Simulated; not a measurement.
The structure below was handed to an optimiser as a first guess. [tetrasilane]+ (intended: bonds 10 H–Si, 3 Si–Si), every atom displaced at random, sigma 0.10 A.

```xyz
14

Si     2.1659    -0.6665     0.9313
Si     1.1335     1.1633     0.2503
Si    -0.6337     0.7468    -1.0637
Si    -2.3086    -0.5638    -0.3197
H      3.3218    -0.8109     1.6655
H      1.0535    -1.6951     1.5710
H      2.5559    -1.6408    -0.4577
H      1.9973     2.1800    -0.2499
H      0.7326     1.8117     1.4743
H     -0.2797     0.1233    -2.5014
H     -1.3241     2.0132    -1.4739
H     -2.7916    -0.0752     1.0876
H     -3.7314    -0.8427    -0.9612
H     -1.8916    -1.7433     0.0474
```
Charge +1, spin multiplicity 2.

Problem. Does this structure survive relaxation with PBE/def2-TZVP, unrestricted, and what comes out?

Solution. After 69 energy evaluations the energy has fallen by 74.5 kcal/mol and the intended bonds are there. Against the start: Newly counted as bonds: Si1–H7 (1.74 → 1.49 Å). The end point (C2): very flat minimum (lowest mode 13 cm⁻¹; its symmetry is not resolved).

Final geometry:
Bonds (Å): Si1–Si2 2.426, Si1–H5 1.498, Si1–H6 1.487, Si1–H7 1.487, Si2–Si3 2.385, Si2–H8 1.490, Si2–H9 1.490, Si3–Si4 2.426, Si3–H10 1.490, Si3–H11 1.490, Si4–H12 1.487, Si4–H13 1.498, Si4–H14 1.487; angles (°): Si2–Si1–H5 98.3, Si2–Si1–H6 107.3, Si2–Si1–H7 107.9, H5–Si1–H6 113.8, H5–Si1–H7 113.6, H6–Si1–H7 114.2, Si1–Si2–Si3 92.6, Si1–Si2–H8 113.3, Si1–Si2–H9 113.0, Si3–Si2–H8 111.2, Si3–Si2–H9 111.7, H8–Si2–H9 113.3, Si2–Si3–Si4 92.6, Si2–Si3–H10 111.7, Si2–Si3–H11 111.2, Si4–Si3–H10 113.0, Si4–Si3–H11 113.3, H10–Si3–H11 113.3, Si3–Si4–H12 107.9, Si3–Si4–H13 98.3, Si3–Si4–H14 107.3, H12–Si4–H13 113.6, H12–Si4–H14 114.2, H13–Si4–H14 113.8.

At the end point <S²> = 0.75. On the way the run lingered on a plateau 6.02 kcal/mol above its end. Bonds are judged by distance (1.2 times the sum of covalent radii, 1.32 for bridging hydrogen, 1.5 where pieces are held stiffly; atoms across a flat four-ring of two O, N, S or halogen bridges, and doubly bridged s-block atoms, are not joined).
